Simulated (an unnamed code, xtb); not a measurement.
**Relative energy of two isomers of C5H5NOSe**

Structure X: `CC(=O)c1cc[se]n1`, a singlet. Structure Y: `CC(=O)c1cn[se]c1`, a singlet. Both are isolated molecules in the gas phase, relaxed with PBE-D3(BJ)/def2-SVP; the shapes shown needn't be the lowest conformers.

X (Å):

```xyz
13

C    -0.7531   -2.0651   -0.7974
C    -1.6553   -0.8825   -0.5379
C    -1.1081    0.2160    0.3408
C    -1.8881    1.3861    0.6490
C    -1.2183    2.2697    1.4614
N     0.1185    0.1021    0.8408
O    -2.7846   -0.7819   -1.0006
Se    0.4763    1.5816    1.8495
H     0.1925   -1.7267   -1.2673
H    -0.4601   -2.5392    0.1611
H    -1.2721   -2.7913   -1.4478
H    -2.9054    1.5257    0.2597
H    -1.5762    3.2339    1.8467
```

Y (Å):

```xyz
13

C    -1.7449    2.7428    0.2230
C    -0.5418    1.9317    0.6689
C    -0.7537    0.4707    0.9151
C    -1.9887   -0.2635    0.7787
C     0.2897   -0.3502    1.3211
N    -2.0211   -1.5574    1.0324
O     0.5618    2.4418    0.8237
Se   -0.3243   -2.0802    1.5286
H    -2.5568    2.6901    0.9779
H    -2.1598    2.3427   -0.7254
H    -1.4406    3.7948    0.0796
H    -2.9383    0.2060    0.4654
H     1.3216   -0.0139    1.4911
```

Question: Estimate E(Y) − E(X) at the level CCSD(T)/def2-SVP + ΔMP2/def2-TZVPP.

Answer: Too close to call at this level: CCSD(T)/def2-SVP + ΔMP2/def2-TZVPP gives E(Y) − E(X) = +1.62 kcal/mol.

The same difference at several levels:

```json
{"level": "GFN2-xTB", "geometry": "GFN2-xTB", "E(Y) − E(X) (kcal/mol)": "+0.24", "departure from the last row (kcal/mol)": "−1.38", "job, with rough time for the two": "optimisation"}
{"level": "HF/STO-3G", "geometry": "GFN2-xTB", "E(Y) − E(X) (kcal/mol)": "+0.71", "departure from the last row (kcal/mol)": "−0.91", "job, with rough time for the two": "single point, 0.66 s"}
{"level": "r2SCAN-D4/def2-SVP", "geometry": "GFN2-xTB", "E(Y) − E(X) (kcal/mol)": "+2.22", "departure from the last row (kcal/mol)": "+0.60", "job, with rough time for the two": "single point, 4.8 s"}
{"level": "PBE-D3(BJ)/def2-SVP", "geometry": "PBE-D3(BJ)/def2-SVP", "E(Y) − E(X) (kcal/mol)": "+1.91", "departure from the last row (kcal/mol)": "+0.29", "job, with rough time for the two": "optimisation, 24 s"}
{"level": "HF/def2-SVP", "geometry": "PBE-D3(BJ)/def2-SVP", "E(Y) − E(X) (kcal/mol)": "+1.95", "departure from the last row (kcal/mol)": "+0.33", "job, with rough time for the two": "part of the CCSD(T) run"}
{"level": "MP2/def2-SVP", "geometry": "PBE-D3(BJ)/def2-SVP", "E(Y) − E(X) (kcal/mol)": "+2.94", "departure from the last row (kcal/mol)": "+1.33", "job, with rough time for the two": "part of the CCSD(T) run"}
{"level": "CCSD(T)/def2-SVP", "geometry": "PBE-D3(BJ)/def2-SVP", "E(Y) − E(X) (kcal/mol)": "+2.25", "departure from the last row (kcal/mol)": "+0.63", "job, with rough time for the two": "single point"}
{"level": "CCSD(T)/def2-SVP + ΔMP2/def2-TZVPP", "geometry": "PBE-D3(BJ)/def2-SVP", "E(Y) − E(X) (kcal/mol)": "+1.62", "departure from the last row (kcal/mol)": "", "job, with rough time for the two": "single point, 2.7 min"}
```

As drawn, both hold the same kinds of bond in the same numbers.

GFN2-xTB finds them nearly level. The largest departure from CCSD(T)/def2-SVP + ΔMP2/def2-TZVPP is that of GFN2-xTB, 1.38 kcal/mol. The last row adds to CCSD(T) the change of the MP2 difference between the two basis sets, here −0.63 kcal/mol.

With thermal terms from frequencies at re-optimised GFN2-xTB minima (ideal gas, soft modes damped towards free rotors, one conformer each, 298.15 K, 1 atm): the zero-point term adds +0.22 kcal/mol; ΔH is +1.72 and ΔG +2.08 kcal/mol.

The correlated steps freeze 16 core orbitals; the filled d shell of Se is correlated, in a basis made for valence electrons. Programs: unnamed code, xtb 6.7.1; the last row on 4 threads of Arm Neoverse V1 on a shared host.

Wall times with 13 atoms in the input: unnamed code (10 runs), 0.32 to 67 s each. They ran on 4 threads of Arm Neoverse V1. The machines were shared with other jobs. The unnamed code was a development build.
